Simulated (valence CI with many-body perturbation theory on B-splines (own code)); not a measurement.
Energy levels of Mc10+

Method: relativistic CI+MBPT: five valence electrons over a frozen Dirac-Fock core [Rn] 5f14, a basis of 7 s, 7 p, 8 d, 6 f, 4 g, 1 h functions for each j, with the one-electron correlation potential Σ1 (screened to all orders), the two-electron term Σ2, the three-electron term Σ3, Breit, model QED; selected single and double excitations, second order for the rest, scaled by the run's own slope (own B-spline code, finite nucleus).

No measured spectrum was set against this ion. As an estimate, terms of the open shell hold to 2 to 4 % of their energy, and close levels can change places. Among the levels kept, up to 1300 cm⁻¹ of a level comes from second order outside the variational space, and about a tenth of that is noise between levels of different J, which matters for small intervals. Excitations out of the core, of the other parity, are not computed and may begin above about 43.4 eV (a cautious bound); beyond it only levels of the ground parity were kept, without lifetimes. The start configuration was taken from a lighter ion of the sequence.

Levels 1 to 45 of 130, with energies above the lowest level, (6d3/2^4 6d5/2) J=5/2. "Leading %" is the weight of the configuration and term that name the level; weights of strongly mixed levels are sums over their largest components and can fall short. In the jj column 3d3/2^4 stands for four electrons in 3d with j = 3/2. Lifetimes count E1, E2, E3, M1 and M2 decay at the calculated energies, and are blank where another channel may lead or the interval is too uncertain; long ones can be off by a factor of two.

```
No.  Configuration  Term     J  E (cm⁻¹)  Leading %  Lifetime      g  Second component               Leading jj
  1            6d5    4P   5/2       0.0         27            1.359       21 % 6d5 2D     6d3/2^4 6d5/2 (92 %)
  2            6d5    6S   5/2     37164         38    525 μs  1.338       22 % 6d5 2F   6d3/2^3 6d5/2^2 (87 %)
  3            6d5    4G   7/2     50273         34    918 μs  1.171       22 % 6d5 4D   6d3/2^3 6d5/2^2 (98 %)
  4            6d5    4D   3/2     51400         41    391 μs  1.196       29 % 6d5 4P   6d3/2^3 6d5/2^2 (96 %)
  5            6d5    2H  11/2     53990         40            1.120       36 % 6d5 4G   6d3/2^3 6d5/2^2 (97 %)
  6            6d5    4G   9/2     57522         32    114 ms  1.147       28 % 6d5 2G   6d3/2^3 6d5/2^2 (94 %)
  7            6d5    4D   5/2     59277         31   5.80 ms  1.145       28 % 6d5 2D   6d3/2^3 6d5/2^2 (90 %)
  8            6d5    4P   1/2     60992         43   43.2 ms  1.794       26 % 6d5 2S   6d3/2^3 6d5/2^2 (85 %)
  9            6d5    2F   7/2     65560         39   17.7 ms  1.078       32 % 6d5 2G   6d3/2^3 6d5/2^2 (95 %)
 10            6d5    2D   3/2     79481         57   2.24 ms  0.793       22 % 6d5 4F   6d3/2^3 6d5/2^2 (82 %)
 11            6d5    2D   5/2     87327         29    205 μs  1.292       29 % 6d5 6S   6d3/2^2 6d5/2^3 (86 %)
 12            6d5    4D   7/2     95561         52    396 μs  1.221       38 % 6d5 4G   6d3/2^2 6d5/2^3 (97 %)
 13            6d5    2I  11/2     98529         51    570 μs  1.090       47 % 6d5 4G   6d3/2^2 6d5/2^3 (97 %)
 14            6d5    4G   9/2     99366         57    587 μs  1.150       36 % 6d5 2G   6d3/2^2 6d5/2^3 (94 %)
 15            6d5    4D   1/2    100510         74    324 μs  0.533       15 % 6d5 2S   6d3/2^2 6d5/2^3 (94 %)
 16            6d5    4P   3/2    104110         51    201 μs  1.170       34 % 6d5 4F   6d3/2^2 6d5/2^3 (95 %)
 17            6d5    2F   5/2    104860         42    387 μs  1.005       28 % 6d5 4D   6d3/2^2 6d5/2^3 (94 %)
 18            6d5    2I  13/2    105450         99   2.63 ms  1.076                     6d3/2^2 6d5/2^3 (99 %)
 19            6d5    2H   9/2    113130         51    279 μs  1.113       47 % 6d5 4F   6d3/2^2 6d5/2^3 (98 %)
 20            6d5    2G   7/2    113180         57   1.05 ms  0.999       36 % 6d5 2F   6d3/2^2 6d5/2^3 (96 %)
 21            6d5    4F   5/2    114840         64    291 μs  1.051       23 % 6d5 2D   6d3/2^2 6d5/2^3 (96 %)
 22            6d5    2D   3/2    116940         86    651 μs  0.859        7 % 6d5 4D   6d3/2^2 6d5/2^3 (82 %)
 23            6d5    4P   1/2    120810         41    306 μs  1.821       32 % 6d5 2P   6d3/2^2 6d5/2^3 (77 %)
 24            6d5    2G   7/2    122320         44    511 μs  1.045       33 % 6d5 2F   6d3/2^2 6d5/2^3 (92 %)
 25         6d4.7s    4P   1/2    124390         44    170 μs  2.464    29 % 6d4.7s 6D        6d3/2^4 7s (83 %)
 26            6d5    2G   9/2    131270         75    828 μs  1.107       12 % 6d5 2H   6d3/2^2 6d5/2^3 (94 %)
 27            6d5    2P   3/2    143760         69    624 μs  1.187       25 % 6d5 2D   6d3/2^2 6d5/2^3 (92 %)
 28            6d5    2D   5/2    144710         35    177 μs  1.292       22 % 6d5 4P     6d3/2 6d5/2^4 (51 %)
 29            6d5    2D   5/2    149830         38    173 μs  1.128       31 % 6d5 2F     6d3/2 6d5/2^4 (49 %)
 30            6d5    2F   7/2    156010         30    172 μs  1.189       27 % 6d5 4F     6d3/2 6d5/2^4 (96 %)
 31            6d5    2D   3/2    157580         27    142 μs  1.047       26 % 6d5 4D     6d3/2 6d5/2^4 (85 %)
 32            6d5    2H  11/2    160220         56    208 μs  1.075       26 % 6d5 2I     6d3/2 6d5/2^4 (97 %)
 33         6d4.7s    6D   3/2    160530         56    140 μs  1.711    26 % 6d4.7s 4P  6d3/2^3 6d5/2 7s (84 %)
 34            6d5    2G   9/2    165390         55    246 μs  1.117       18 % 6d5 2H     6d3/2 6d5/2^4 (93 %)
 35            6d5    2D   5/2    169670         64    215 μs  1.120       20 % 6d5 2F     6d3/2 6d5/2^4 (84 %)
 36            6d5    2G   7/2    171560         53    248 μs  1.008       30 % 6d5 2F     6d3/2 6d5/2^4 (91 %)
 37         6d4.7s    6D   5/2    174630         51    126 μs  1.456    14 % 6d4.7s 4D  6d3/2^3 6d5/2 7s (79 %)
 38         6d4.7s    2P   1/2    176140         33   43.4 μs  1.199    27 % 6d4.7s 4D  6d3/2^3 6d5/2 7s (75 %)
 39         6d4.7s    6D   7/2    178660         25    124 μs  1.222    24 % 6d4.7s 4F  6d3/2^3 6d5/2 7s (86 %)
 40         6d4.7s    4F   9/2    178740         33   74.0 μs  1.236    17 % 6d4.7s 2G  6d3/2^3 6d5/2 7s (90 %)
 41            6d5    2P   1/2    179620         51    137 μs  1.217       25 % 6d5 2S     6d3/2 6d5/2^4 (71 %)
 42         6d4.7s    4H   7/2    187940         26   61.5 μs  1.029    16 % 6d4.7s 2G  6d3/2^3 6d5/2 7s (88 %)
 43         6d4.7s    4D   3/2    189760         34   55.5 μs  0.962    25 % 6d4.7s 4F  6d3/2^3 6d5/2 7s (89 %)
 44         6d4.7s    4G   5/2    193290         31   57.5 μs  0.934    26 % 6d4.7s 2F  6d3/2^3 6d5/2 7s (89 %)
 45            6d5    2D   3/2    195780         72    153 μs  0.870       15 % 6d5 2P     6d3/2 6d5/2^4 (90 %)
```

Where two levels of one J and parity lie close, their mixing, g and order are uncertain.

The ionisation energy to 6d4 3P_0 of the next ion comes out as 157.99 eV. All 130 levels together are meant to be complete up to 350250 cm⁻¹.

Run time: the run behind this took 27 min of wall time on one thread of Intel Xeon at 2.3 GHz. The host was shared with other jobs, which can slow a run.
